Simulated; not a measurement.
Consider the isomerisation: `NC1NC[SiH2]1` → `CN(C)[Si]N`.

Gas-phase electronic energies from the program, PBE0-D4/def2-TZVP geometries. CCSD(T)/CBS is the MP2 limit (def2-TZVPP, def2-QZVPP) plus CCSD(T) − MP2 in def2-TZVPP, frozen cores. DFT in def2-TZVPP. Each species was taken in one conformer, which may not be the lowest. Close contacts that the SMILES don't draw, and that count in the energies: Si···N 2.37 Å in `NC1NC[SiH2]1`.

| level | ΔE (kJ/mol) |
| --- | --- |
| r2SCAN-D4 | -176.9 |
| BHLYP | -193.9 |

Q: What does CCSD(T)/CBS give? (An estimate is asked.)

A: Computed: -184.4 kJ/mol. The listed levels differ from it by 7.5, -9.5 kJ/mol.

Q: What do rigid-rotor, harmonic-oscillator terms from PBE0-D4/def2-TZVP frequencies (298.15 K, 1 bar) make of the CCSD(T)/CBS value? (An estimate is asked.)

A: the program gave: ΔZPE = +9.5 kJ/mol, ΔH = -171.7 kJ/mol, ΔS = 26 J/(mol·K), ΔG = -179.4 kJ/mol.

Largest T1 diagnostic among the species: 0.013.

In def2-TZVPP, CCSD(T) changes the Hartree–Fock value by +8.8 kJ/mol (the triples alone add +2.0 kJ/mol) and MP2 changes it by +10.7 kJ/mol. Leaving LDA and LC-ωPBE aside and taking each functional with its dispersion term where it has one, the values, not all of them listed here, spread over 28.3 kJ/mol, from BLYP-D4 to ωB97X-V. At CCSD(T), def2-SVP lies −4.6 kJ/mol from the extrapolated value and def2-TZVPP −2.3 kJ/mol.

CCSD(T)/CBS has its own doubt, a few kJ/mol and more with outer-core shells, so smaller differences from it don't rank the levels.

Wall times of runs on species here (13 atoms): BLYP-D4/def2-TZVPP single point (2 runs), 2.9 to 3 s each; r2SCAN-D4/def2-TZVPP single point (2 runs), 6 to 6.5 s each; PBE0-D4/def2-TZVP relaxation (2 runs), 41 to 43 s each; CCSD(T)/def2-TZVPP single point (2 runs), 4.5 to 4.6 min each. They ran on 4 threads of Arm Neoverse V1 (where recorded). Some hosts were shared, and the program was a development build.
